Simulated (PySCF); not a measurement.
Input of a run (PBE0-D3(BJ)/def2-TZVP geometry optimisation, gas phase (PySCF 2.14.0)), started from GFN2-xTB:
```
{"job": {"xc": "PBE0", "basis": "def2-TZVP", "d3": "d3bj", "grid": 2, "shake": 0.01, "kind": "geom"}, "charge": 0, "multiplicity": 1}
O     -2.387280     0.031880    -0.867230
C     -1.700890    -0.342230     0.277830
C     -0.241900    -0.117170     0.142950
C      0.867970    -0.972430     0.103700
C      1.991140    -0.179430    -0.048790
C      1.551540     1.117120    -0.080380
O      0.226970     1.158910     0.037310
H     -2.176250     0.983570    -1.065640
H     -2.073870     0.208770     1.181950
H     -1.893540    -1.405970     0.418350
H      0.786530    -2.045200     0.180860
H      3.012880    -0.511010    -0.098550
H      2.042540     2.056320    -0.192670
```

Output (energies in Eh, forces in Eh/bohr):
```
step   0  E = -344.30311976  max force = 0.055513
step   1  E = -344.30805065  max force = 0.004148
step   2  E = -344.30880450  max force = 0.005776
step   3  E = -344.30898630  max force = 0.002559
step   4  E = -344.30904862  max force = 0.001562
step   5  E = -344.30904005  max force = 0.004923
step   6  E = -344.30910954  max force = 0.000558
step   7  E = -344.30913415  max force = 0.000374
step   8  E = -344.30915384  max force = 0.000576
step   9  E = -344.30916073  max force = 0.000272
optimisation converged
```

Q: Summarise the run.

A: The energy falls by 3.8 kcal/mol over 10 energy and gradient evaluations, the largest force component goes from 0.0555 to 2.7e-04 Eh/bohr, and the atoms move by 0.044 Å rms after alignment. The bond that changes most is C3–C4 (substituted aromatic carbon to aromatic CH carbon), which shortens by 0.046 Å. Bonds longer at the end by more than 0.005 Å: 4 of 13; shorter: 4. Among the angles that change most is C2–C3–O7, from 119.2° to 116.2°. The energy rose by more than 1e-6 Eh at step 5. The first step brought 82 % of the lowering.

Q: What are the final bond lengths?

A: O1–C2 1.415 Å, C2–C3 1.481 Å, C3–C4 1.355 Å, C4–C5 1.427 Å, C5–C6 1.353 Å, C6–O7 1.352 Å, C3–O7 1.360 Å, O1–H8 0.961 Å, C2–H9 1.099 Å, C2–H10 1.090 Å, C4–H11 1.078 Å, C5–H12 1.078 Å, C6–H13 1.077 Å. Numbering counts from 1 in the input's order; the species is `OCC1=CC=CO1`.

The run used 253 basis functions and 72 SCF cycles in all. On Arm Neoverse N1, one thread, shared host with 64 logical CPUs at a one-minute load of 58, this took 7.4 min and 1.2 GiB of memory at its peak.

Whether it is a minimum is left open (no frequencies). One conformer, not necessarily the lowest.

The values belong to the conformer `[OH:1][CH2:2][c:3]1[cH:4][cH:5][cH:6][o:7]1`: O1–C2–C3–C4 -110°, H–O1–C2–C3 -57°.
